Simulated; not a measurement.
Reactions of `O[SiH](Cl)[SiH](Cl)Cl`.

Gas-phase electronic energies from the program, PBE0-D4/def2-TZVP geometries. CCSD(T)/CBS is the MP2 limit (def2-TZVPP, def2-QZVPP) plus CCSD(T) − MP2 in def2-TZVPP, frozen cores. This one scheme is used for every species. Functionals use def2-TZVPP. def2 core potentials past Kr. For Cd outer-core shells are correlated without core-valence functions, which leaves a few kJ/mol of doubt a bond. Each species was taken in one conformer, which may not be the lowest.

```csv
reaction,r2SCAN-D4 (eV),HF/CBS(def2) (eV),CCSD(T)/CBS(def2) (eV)
`O[SiH](Cl)[SiH](Cl)Cl` + H–F → `O[Si@H](Cl)[Si@H](F)Cl` + HCl,-0.38,-0.57,-0.33
`O[SiH](Cl)[SiH](Cl)Cl` + H₂O → `O[Si@@H](Cl)[Si@@H](O)Cl` + HCl,-0.01,-0.14,0.01
`O[SiH](Cl)[SiH](Cl)Cl` + `F[SiH](Cl)C[SiH3]` → `O[Si@H](Cl)[Si@H](F)Cl` + `[SiH3]C[SiH](Cl)Cl`,0.09,0.07,0.08
`O[SiH](Cl)[SiH](Cl)Cl` + `CBF` → `F[SiH](Cl)Cl` + `CB[SiH](O)Cl`,0.24,0.12,0.20
`O[SiH](Cl)[SiH](Cl)Cl` + `[OH][Cd][OH]` → `O[Si@@H](Cl)[Si@@H](O)Cl` + `[OH][Cd][Cl]`,-1.18,-1.61,-1.22
`O[SiH](Cl)[SiH](Cl)Cl` + CH₃OH → `CO[Si@H](Cl)[Si@H](O)Cl` + HCl,-0.06,-0.14,-0.08
`O[SiH](Cl)[SiH](Cl)Cl` + `C#C[SiH](Cl)Cl` → `O[SiH](Cl)C#C[SiH](Cl)Cl` + dichlorosilane,-0.47,-0.68,-0.50
`O[SiH](Cl)[SiH](Cl)Cl` + `CBCC` → `CC[SiH](Cl)Cl` + `CB[SiH](O)Cl`,0.10,0.02,0.06
```

Largest T1 diagnostic: 0.017, for `[OH][Cd][OH]`.

Wall-clock times of runs on species here: PBE0-D4/def2-TZVP vibrational analysis (13 runs), 0.8 s to 4.8 min each. They ran on 2 to 4 threads of various AMD EPYC and Arm Neoverse processors (where recorded), plus one NVIDIA H100 GPU for one of the runs. Some shared hosts and GPUs; development build.
